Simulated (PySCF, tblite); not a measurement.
Isomers of C6H6N (doublet state), one GFN2-xTB conformer each. Single-point energies are computed at B3LYP/pcH-1 (PySCF, gas phase, no added dispersion term), electronic only. GFN2-xTB treats the open shell by occupation alone, and not every SCF solution was tested for stability.

Task: Rank them by B3LYP/pcH-1 energy, lowest first (kcal/mol).
A. `[CH:1]#[C:2][CH:3][C@H:4]([NH2:5])[C:6]#[CH:7]` (doublet state) with C2–C3–C4–N5 -103°, C3–C4–N5–H -63° and 57°
B. `[H]/[N:1]=[C:2]/[C:3]#[C:4][CH:5]1[CH2:6][CH2:7]1` (doublet state) with N1–C2–C3–C4 179°, C3–C4–C5–C6 -145°

Result: B (0.0), A (18.0).

As drawn, the lower has a three-membered ring, which the higher lacks. GFN2-xTB itself gives, in the same order: 0.0, 30.8. Both levels put the same isomer lowest.

Task: What happens when harmonic zero-point energies from GFN2-xTB frequencies are added?

Result: 
```json
{"SMILES": "[H]/N=[C]/C#CC1CC1", "ZPE (kcal/mol)": "60.9", "electronic (kcal/mol)": "0.0", "with ZPE (kcal/mol)": "0.0"}
{"SMILES": "C#C[CH][C@H](N)C#C", "ZPE (kcal/mol)": "59.1", "electronic (kcal/mol)": "18.0", "with ZPE (kcal/mol)": "16.2"}
```

The zero-point energies span 1.8 kcal/mol. The order is unchanged.

Wall-clock times with 13 atoms in the input: PySCF (2 runs), 57 to 68 s each. They ran on one thread of Intel Xeon at 2.7 GHz. Each time covers all that its run computed. The hosts were shared with other jobs, which can slow a run.
